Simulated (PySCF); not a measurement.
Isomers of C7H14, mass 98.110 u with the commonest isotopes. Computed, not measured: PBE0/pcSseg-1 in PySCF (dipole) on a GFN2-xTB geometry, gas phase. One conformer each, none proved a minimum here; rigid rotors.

Task: Order these by radius of gyration √(Σ m r²/M), largest first.
A. `[CH3:1][CH:2]([CH3:3])[CH:4]1[CH2:5][CH2:6][CH2:7]1` with C1–C2–C4–C5 171°, C2–C4–C5–C6 -133°, C4–C5–C6–C7 12°, C5–C6–C7–C4 -12°, C2–C4–C7–C6 133° (isopropylcyclobutane)
B. `[CH3:1]/[CH:2]=[C:3](/[CH3:4])[CH2:5][CH2:6][CH3:7]` with C2–C3–C5–C6 -85°, C3–C5–C6–C7 180° ((Z)-3-methyl-2-hexene)
C. `[CH2:1]1[CH2:2][CH2:3][CH2:4][CH2:5][CH2:6][CH2:7]1` with C7–C1–C2–C3 39°, C1–C2–C3–C4 -89°, C2–C3–C4–C5 73°, C3–C4–C5–C6 -55°
D. `[CH3:1][CH:2]1[CH2:3][CH2:4][CH2:5][CH2:6][CH2:7]1` with C1–C2–C3–C4 180°, C2–C3–C4–C5 -58°, C3–C4–C5–C6 58°, C4–C5–C6–C7 -57°

Result: B (2.115 Å), A (1.939 Å), D (1.833 Å), C (1.779 Å).

Task: Order these by out-of-plane moment Σ m c² = (Ia + Ib − Ic)/2, smallest first.
A. `[CH3:1][CH:2]([CH3:3])[CH:4]1[CH2:5][CH2:6][CH2:7]1` with C1–C2–C4–C5 171°, C2–C4–C5–C6 -133°, C4–C5–C6–C7 12°, C5–C6–C7–C4 -12°, C2–C4–C7–C6 133° (isopropylcyclobutane)
B. `[CH3:1]/[CH:2]=[C:3](/[CH3:4])[CH2:5][CH2:6][CH3:7]` with C2–C3–C5–C6 -85°, C3–C5–C6–C7 180° ((Z)-3-methyl-2-hexene)
C. `[CH2:1]1[CH2:2][CH2:3][CH2:4][CH2:5][CH2:6][CH2:7]1` with C7–C1–C2–C3 39°, C1–C2–C3–C4 -89°, C2–C3–C4–C5 73°, C3–C4–C5–C6 -55° (cycloheptane)
D. `[CH3:1][CH:2]1[CH2:3][CH2:4][CH2:5][CH2:6][CH2:7]1` with C1–C2–C3–C4 180°, C2–C3–C4–C5 -58°, C3–C4–C5–C6 58°, C4–C5–C6–C7 -57°

Result: A (15.07 u·Å²), D (16.96 u·Å²), B (19.23 u·Å²), C (22.53 u·Å²).

Task: Order these by rotational constant A, smallest first.
A. `[CH3:1]/[CH:2]=[C:3](/[CH3:4])[CH2:5][CH2:6][CH3:7]` with C2–C3–C5–C6 -85°, C3–C5–C6–C7 180°
B. `[CH3:1][CH:2]([CH3:3])[CH:4]1[CH2:5][CH2:6][CH2:7]1` with C1–C2–C4–C5 171°, C2–C4–C5–C6 -133°, C4–C5–C6–C7 12°, C5–C6–C7–C4 -12°, C2–C4–C7–C6 133° (isopropylcyclobutane)
C. `[CH3:1][CH:2]1[CH2:3][CH2:4][CH2:5][CH2:6][CH2:7]1` with C1–C2–C3–C4 180°, C2–C3–C4–C5 -58°, C3–C4–C5–C6 58°, C4–C5–C6–C7 -57°

Result: A (3275 MHz), C (4258 MHz), B (4660 MHz).

```
      SMILES  point group  Ia (u·Å²)  Ib (u·Å²)  Ic (u·Å²)      κ  μa (D)  μb (D)  μc (D)
C/C=C(/C)CCC           C1     154.30     303.64     419.47  -0.56    0.22    0.02    0.04
   C1CCCCCC1           C2     156.97     175.98     287.89   0.52    0.00    0.00    0.00
 CC(C)C1CCC1           Cs     108.46     275.32     353.64  -0.75    0.02    0.00    0.01
   CC1CCCCC1           Cs     118.69     228.05     312.83  -0.55    0.06    0.00    0.06
```

Time and hardware: 4 timed runs behind this (PBE0/pcSseg-1 NMR shielding; inputs of 21 atoms) took 26 to 65 s of wall time each, on one thread of Arm Neoverse N1 (where recorded). Some hosts were shared, so the times are rough.
